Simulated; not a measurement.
Reaction (cleavage of the B–B bond): `NBBF` + `OC(F)(F)F` → `FBOC(F)(F)F` + `BN`

Computed with an electronic-structure code on PBE0-D4/def2-TZVP structures; ΔE is electronic, products minus reactants. CCSD(T)/CBS is the MP2 limit (def2-TZVPP, def2-QZVPP) plus CCSD(T) − MP2 in def2-TZVPP, frozen cores. This one scheme is used for every species. DFT in def2-TZVPP. B3LYP here is the variant with VWN-RPA as its local correlation; programs differ in this. HSE06 is defined as in plane-wave codes. Each species was taken in one conformer, which may not be the lowest.

| level | ΔE (kJ/mol) | difference from CCSD(T)/CBS |
| --- | --- | --- |
| LDA (SPW92) | -159.4 | 1.4 |
| PBE-D4 | -150.6 | 10.2 |
| revPBE-D4 | -149.4 | 11.4 |
| BLYP-D4 | -159.7 | 1.1 |
| r2SCAN-D4 | -164.6 | -3.8 |
| B97M-V | -164.9 | -4.1 |
| PBE0-D4 | -155.7 | 5.1 |
| B3LYP-D4 | -163.7 | -2.9 |
| r2SCANh-D4 | -165.4 | -4.6 |
| r2SCAN0-D4 | -166.6 | -5.8 |
| HSE06-D4 | -155.7 | 5.1 |
| BHLYP-D4 | -170.6 | -9.8 |
| CAM-B3LYP-D4 | -167.6 | -6.8 |
| ωB97X-V | -160.6 | 0.2 |
| ωB97M-V | -165.3 | -4.5 |
| B2PLYP | -165.3 | -4.5 |
| PBE-QIDH | -162.7 | -1.9 |
| PBE | -149.7 | 11.1 |
| revPBE | -146.0 | 14.8 |
| BLYP | -157.8 | 3.0 |
| B3LYP | -162.4 | -1.6 |
| r2SCANh | -165.1 | -4.3 |
| BHLYP | -169.8 | -9.0 |
| CAM-B3LYP | -166.8 | -6.0 |
| LC-ωPBE | -156.7 | 4.1 |
| RPA@PBE/def2-TZVPP | -158.5 | 2.3 |
| HF/def2-SVP | -180.2 | -19.4 |
| MP2/def2-SVP | -178.4 | -17.6 |
| CCSD/def2-SVP | -172.7 | -11.9 |
| CCSD(T)/def2-SVP | -172.7 | -11.9 |
| HF/def2-TZVPP | -176.9 | -16.1 |
| MP2/def2-TZVPP | -167.6 | -6.8 |
| CCSD/def2-TZVPP | -163.6 | -2.8 |
| CCSD(T)/def2-TZVPP | -162.6 | -1.8 |
| HF/def2-QZVPP | -177.9 | -17.1 |
| MP2/def2-QZVPP | -167.0 | -6.2 |
| SCS-MP2/def2-QZVPP | -166.3 | -5.5 |
| HF/CBS(def2) | -178.1 | -17.3 |
| MP2/CBS(def2) | -165.8 | -5.0 |
| CCSD/CBS(def2) | -161.9 | -1.1 |
| CCSD(T)/CBS | -160.8 | 0 |

Largest T1 diagnostic among the species: 0.015.

In def2-TZVPP, CCSD(T) changes the Hartree–Fock value by +14.3 kJ/mol (the triples alone add +1.0 kJ/mol) and MP2 changes it by +9.2 kJ/mol. From PBE to PBE0 (25 % exact exchange), in def2-TZVPP and without D4, ΔE moves by −5.3 kJ/mol.

CCSD(T)/CBS has its own doubt, a few kJ/mol and more with outer-core shells, so smaller differences from it don't rank the levels.

Wall times of runs on species here (6 to 8 atoms): HSE06-D4/def2-TZVPP single point, 0.65 s on 2 threads; PBE-D4/def2-TZVPP single point (4 runs), 0.7 to 1.4 s each on 2 to 4 threads; CCSD(T)/def2-SVP single point (4 runs), 0.35 to 5.5 s each on 2 to 4 threads; r2SCAN-D4/def2-TZVPP single point (4 runs), 1.1 to 2.7 s each on 2 to 4 threads; MP2/def2-QZVPP single point (3 runs), 11 to 13 s each on 2 to 4 threads; PBE0-D4/def2-TZVP vibrational analysis (4 runs), 9 to 87 s each on 2 to 4 threads. The processor was Intel Xeon Platinum 8488C (where recorded). Some hosts were shared, and the program was a development build.
